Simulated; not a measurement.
Reactions of C₃H₇AlF₂, SMILES `C[CH](C)[Al]([F])[F]`.

Computed with an electronic-structure code on PBE0-D4/def2-TZVP structures; ΔE is electronic, products minus reactants. CBS: MP2 limit from def2 TZ/QZ plus the TZ coupled-cluster correction, frozen cores. This one scheme is used for every species, atoms too. For atomizations the MP2-based limit and the directly extrapolated one differ by several kJ/mol either way, and by 10 to 25 for some Ge, Se and Sn compounds, so smaller differences from it don't rank the levels. Functionals use def2-TZVPP. No spin–orbit coupling; open shells (•) take unrestricted orbitals. Spin–orbit coupling would lower the free atoms: a little for Al, C, F. def2 core potentials past Kr. Bonds to Ge, I, Sn are less sure, by a few kJ/mol each and by 10 to 20 or more in all where they break to atoms, as the def2 sets lack core-valence functions. Scalar relativity is left out up to krypton. Each species was taken in one conformer, which may not be the lowest.

```csv
reaction,r2SCAN-D4 (eV),ωB97M-V (eV),CCSD(T)/CBS(def2) (eV)
`C[CH](C)[Al]([F])[F]` + `C=C` → `C=[CH][Al]([F])[F]` + `CCC`,-0.31,-0.29,-0.30
`C[CH](C)[Al]([F])[F]` + HI → `[F][Al]([F])[I]` + `CCC`,-1.65,-1.58,-1.66
`C[CH](C)[Al]([F])[F]` + H₂ → `[F][AlH][F]` + `CCC`,-0.35,-0.38,-0.39
`C[CH](C)[Al]([F])[F]` + `[NH2][Ge]([Cl])([Cl])[Cl]` → `CC(C)[NH][Ge]([Cl])([Cl])[Cl]` + `[F][AlH][F]`,0.43,0.40,0.35
`C[CH](C)[Al]([F])[F]` + `N=C=O` → `O=C=[N][Al]([F])[F]` + `CCC`,-1.56,-1.52,-1.57
`C[CH](C)[Al]([F])[F]` + `CC(C)N` → `CC(C)[NH][Al]([F])[F]` + `CCC`,-1.10,-1.05,-1.08
`C[CH](C)[Al]([F])[F]` → Al• + 3 C• + 2 F• + 7 H•,54.17,54.10,54.18
`C[CH](C)[Al]([F])[F]` → `[F][Al][F]`• + `C[CH]C`•,2.99,3.42,3.39
`C[CH](C)[Al]([F])[F]` + `Cc1ccccc1` → `Cc1cccc(C)c1` + `C[CH2][Al]([F])[F]`,-0.22,-0.19,-0.19
`C[CH](C)[Al]([F])[F]` + `[CH3][SnH]([NH2])[OH]` → `C[O][SnH]([CH3])[NH2]` + `C[CH2][Al]([F])[F]`,0.49,0.50,0.52
```

Largest T1 diagnostic: 0.018, for Al•.

Wall times of runs on species here (2 to 18 atoms): PBE0-D4/def2-TZVPP single point (21 runs), 0.05 to 7.5 s each on 2 to 5 threads, plus one NVIDIA H100 GPU for 5 of the runs; PBE0-D4/def2-TZVP vibrational analysis (17 runs), 0.15 s to 6.7 min each on 2 to 5 threads, plus one NVIDIA H100 GPU for 2 of the runs. They ran on AMD EPYC 7R13 or Arm Neoverse V2 (where recorded). Some hosts and some GPUs were shared with other jobs. The program was a development build.
